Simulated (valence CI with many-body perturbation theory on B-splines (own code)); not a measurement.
E1 transitions of At⁵³⁺

Computed by relativistic CI+MBPT: four valence electrons over a frozen Dirac-Fock core [Ar] 3d10, a basis of 11 s, 11 p, 9 d, 7 f, 5 g, 2 h, 1 i functions for each j, with the one-electron correlation potential Σ1 (screened to all orders), the two-electron term Σ2, the three-electron term Σ3, Breit, model QED; selected single and double excitations, second order for the rest (own B-spline code, finite nucleus).

No measured spectrum was set against this ion. As an estimate, large intervals hold to a few tenths of a per cent, small ones and those within an open d or f shell to about a per cent.

Lines 201 to 250 of 259 in falling wavelength, among levels below 811.60 eV, chosen from the strongest by gf and those to the six lowest levels. Wavelengths and rates use the calculated energies. Electric multipoles are in the length gauge, E1 and E2 with the static RPA response of the core. Weak lines are less certain than strong ones. Lines between different terms over intervals too small for the method are left out, as are lines whose strength nearly cancels. The highest levels of a list are the least certain.

Levels are named by their leading jj configuration (3d3/2^4 stands for four electrons in 3d with j = 3/2), which in mixed levels can hold well under half, so a name can repeat and another be missing. Letters in brackets count levels of one name in rising energy.

| λ vac (nm) | Upper | Lower | A (s⁻¹) | S (a.u.) with core polarisation | S without |
| --- | --- | --- | --- | --- | --- |
| 3.076 | (4s 4p1/2 4p3/2 4d3/2) J=2 [b] | (4s 4p1/2^2 4p3/2) J=2 | 4.02e+11 | 2.89e-02 | 3.05e-02 |
| 3.069 | (4s^2 4p3/2 4d3/2) J=2 | (4s^2 4p1/2 4p3/2) J=2 | 2.24e+12 | 1.60e-01 | 1.68e-01 |
| 3.062 | (4s 4p1/2 4p3/2 4d5/2) J=2 [d] | (4s^2 4p1/2 4d3/2) J=2 | 3.71e+09 | 2.63e-04 | 2.77e-04 |
| 3.052 | (4s^2 4p3/2 4d3/2) J=1 | (4s^2 4p1/2 4p3/2) J=2 | 4.28e+11 | 1.80e-02 | 1.90e-02 |
| 3.052 | (4s^2 4p3/2 4d3/2) J=3 | (4s^2 4p1/2 4p3/2) J=2 | 2.77e+12 | 2.72e-01 | 2.87e-01 |
| 3.045 | (4s 4p1/2 4p3/2 4d3/2) J=3 [b] | (4s 4p1/2^2 4p3/2) J=2 | 2.73e+12 | 2.67e-01 | 2.81e-01 |
| 3.044 | (4s 4p1/2 4p3/2 4d3/2) J=1 [d] | (4s 4p1/2^2 4p3/2) J=1 | 3.66e+12 | 1.53e-01 | 1.61e-01 |
| 3.039 | (4s 4p1/2 4p3/2 4d3/2) J=1 [b] | (4s 4p1/2^2 4p3/2) J=2 | 2.25e+12 | 9.33e-02 | 9.84e-02 |
| 3.033 | (4s 4p1/2 4p3/2 4d3/2) J=2 [c] | (4s 4p1/2^2 4p3/2) J=2 | 3.26e+12 | 2.24e-01 | 2.36e-01 |
| 3.030 | (4s^2 4p3/2 4d3/2) J=2 | (4s^2 4p1/2 4p3/2) J=1 | 1.59e+12 | 1.09e-01 | 1.15e-01 |
| 3.017 | (4s 4p1/2 4p3/2 4d3/2) J=1 [c] | (4s 4p1/2^2 4p3/2) J=2 | 8.90e+11 | 3.62e-02 | 3.82e-02 |
| 3.013 | (4s^2 4p3/2 4d3/2) J=1 | (4s^2 4p1/2 4p3/2) J=1 | 2.84e+12 | 1.15e-01 | 1.21e-01 |
| 3.012 | (4s^2 4p3/2 4d3/2) J=0 | (4s^2 4p1/2 4p3/2) J=1 | 3.12e+12 | 4.20e-02 | 4.43e-02 |
| 3.009 | (4s 4p1/2 4p3/2 4d3/2) J=0 [b] | (4s 4p1/2^2 4p3/2) J=1 | 3.02e+12 | 4.05e-02 | 4.28e-02 |
| 3.007 | (4s 4p1/2 4p3/2 4d3/2) J=3 [c] | (4s 4p1/2^2 4p3/2) J=2 | 2.54e+11 | 2.38e-02 | 2.51e-02 |
| 3.005 | (4s^2 4p1/2 4d3/2) J=1 | (4s^2 4p1/2^2) J=0 | 4.35e+12 | 1.75e-01 | 1.84e-01 |
| 3.003 | (4s 4p1/2 4p3/2 4d3/2) J=2 [d] | (4s 4p1/2^2 4p3/2) J=1 | 2.60e+12 | 1.74e-01 | 1.83e-01 |
| 2.977 | (4s 4p1/2 4p3/2 4d5/2) J=2 [a] | (4s 4p1/2^2 4p3/2) J=1 | 6.89e+09 | 4.49e-04 | 4.73e-04 |
| 2.948 | (4s^2 4d3/2^2) J=2 | (4s^2 4p1/2 4d3/2) J=2 | 2.87e+12 | 1.81e-01 | 1.91e-01 |
| 2.916 | (4s 4p1/2 4p3/2 4d3/2) J=1 [d] | (4s 4p1/2^2 4p3/2) J=2 | 7.35e+09 | 2.70e-04 | 2.84e-04 |
| 2.890 | (4s 4p1/2 4p3/2 4d5/2) J=1 [a] | (4s 4p1/2^2 4p3/2) J=1 | 4.30e+11 | 1.54e-02 | 1.62e-02 |
| 2.879 | (4s 4p1/2 4p3/2 4d3/2) J=2 [d] | (4s 4p1/2^2 4p3/2) J=2 | 7.07e+10 | 4.16e-03 | 4.39e-03 |
| 2.870 | (4s 4p1/2 4p3/2 4d5/2) J=2 [b] | (4s 4p1/2^2 4p3/2) J=1 | 1.06e+11 | 6.17e-03 | 6.51e-03 |
| 2.855 | (4s 4p1/2 4p3/2 4d5/2) J=2 [a] | (4s 4p1/2^2 4p3/2) J=2 | 1.96e+10 | 1.13e-03 | 1.19e-03 |
| 2.819 | (4s^2 4p3/2 4d5/2) J=2 | (4s^2 4p1/2 4p3/2) J=2 | 6.65e+08 | 3.68e-05 | 3.88e-05 |
| 2.814 | (4s 4p1/2 4p3/2 4d5/2) J=1 [b] | (4s 4p1/2^2 4p3/2) J=1 | 3.59e+10 | 1.18e-03 | 1.25e-03 |
| 2.810 | (4s 4p1/2 4p3/2 4d5/2) J=3 [a] | (4s 4p1/2^2 4p3/2) J=2 | 1.36e+11 | 1.04e-02 | 1.10e-02 |
| 2.786 | (4s^2 4p3/2 4d5/2) J=2 | (4s^2 4p1/2 4p3/2) J=1 | 4.59e+09 | 2.45e-04 | 2.59e-04 |
| 2.775 | (4s 4p1/2 4p3/2 4d5/2) J=3 [b] | (4s 4p1/2^2 4p3/2) J=2 | 1.33e+11 | 9.85e-03 | 1.04e-02 |
| 2.774 | (4s 4p1/2 4p3/2 4d5/2) J=1 [a] | (4s 4p1/2^2 4p3/2) J=2 | 3.67e+09 | 1.16e-04 | 1.23e-04 |
| 2.769 | (4s 4p1/2 4p3/2 4d5/2) J=1 [c] | (4s 4p1/2^2 4p3/2) J=1 | 2.46e+09 | 7.72e-05 | 8.18e-05 |
| 2.763 | (4s 4p1/2 4p3/2 4d5/2) J=0 | (4s 4p1/2^2 4p3/2) J=1 | 3.67e+11 | 3.82e-03 | 4.03e-03 |
| 2.760 | (4s 4p1/2 4p3/2 4d5/2) J=2 [c] | (4s 4p1/2^2 4p3/2) J=1 | 5.71e+04 | 2.96e-09 | 2.40e-09 |
| 2.757 | (4s 4p1/2 4p3/2 4d5/2) J=2 [b] | (4s 4p1/2^2 4p3/2) J=2 | 5.52e+10 | 2.86e-03 | 3.01e-03 |
| 2.734 | (4s 4p1/2 4p3/2 4d5/2) J=2 [d] | (4s 4p1/2^2 4p3/2) J=1 | 1.52e+10 | 7.64e-04 | 8.05e-04 |
| 2.722 | (4s^2 4p3/2 4d5/2) J=3 | (4s^2 4p1/2 4p3/2) J=2 | 2.25e+10 | 1.57e-03 | 1.65e-03 |
| 2.721 | (4s 4p1/2 4p3/2 4d5/2) J=3 [c] | (4s 4p1/2^2 4p3/2) J=2 | 2.39e+10 | 1.66e-03 | 1.75e-03 |
| 2.705 | (4s 4p1/2 4p3/2 4d5/2) J=1 [b] | (4s 4p1/2^2 4p3/2) J=2 | 2.90e+10 | 8.50e-04 | 8.96e-04 |
| 2.699 | (4s^2 4p3/2 4d5/2) J=1 | (4s^2 4p1/2 4p3/2) J=2 | 1.73e+10 | 5.04e-04 | 5.29e-04 |
| 2.669 | (4s^2 4p3/2 4d5/2) J=1 | (4s^2 4p1/2 4p3/2) J=1 | 8.20e+09 | 2.31e-04 | 2.44e-04 |
| 2.663 | (4s 4p1/2 4p3/2 4d5/2) J=1 [c] | (4s 4p1/2^2 4p3/2) J=2 | 8.00e+08 | 2.24e-05 | 2.32e-05 |
| 2.655 | (4s 4p1/2 4p3/2 4d5/2) J=2 [c] | (4s 4p1/2^2 4p3/2) J=2 | 5.58e+09 | 2.58e-04 | 2.71e-04 |
| 2.645 | (4s 4p1/2 4p3/2 4d5/2) J=3 [d] | (4s 4p1/2^2 4p3/2) J=2 | 2.94e+10 | 1.88e-03 | 1.99e-03 |
| 2.643 | (4s^2 4d3/2^2) J=2 | (4s 4p1/2^2 4p3/2) J=1 | 5.06e+09 | 2.31e-04 | 2.43e-04 |
| 2.630 | (4s 4p1/2 4p3/2 4d5/2) J=2 [d] | (4s 4p1/2^2 4p3/2) J=2 | 7.53e+10 | 3.38e-03 | 3.57e-03 |
| 2.546 | (4s^2 4d3/2^2) J=2 | (4s 4p1/2^2 4p3/2) J=2 | 2.00e+08 | 8.15e-06 | 8.58e-06 |
| 2.317 | (4s 4p3/2^3) J=2 | (4s^2 4p1/2 4p3/2) J=2 | 1.87e+09 | 5.72e-05 | 6.00e-05 |
| 2.294 | (4s 4p3/2^3) J=2 | (4s^2 4p1/2 4p3/2) J=1 | 2.64e+09 | 7.86e-05 | 8.26e-05 |
| 2.284 | (4s 4p1/2 4p3/2^2) J=1 [a] | (4s^2 4p1/2^2) J=0 | 5.27e+09 | 9.31e-05 | 9.78e-05 |
| 2.268 | (4s 4p1/2 4p3/2^2) J=1 [b] | (4s^2 4p1/2^2) J=0 | 5.47e+08 | 9.46e-06 | 9.85e-06 |

The calculation behind this took 5.5 min on one thread of Intel Xeon Platinum 8259CL (Skylake/Cascade Lake). The host was shared with other jobs, which can slow a run.
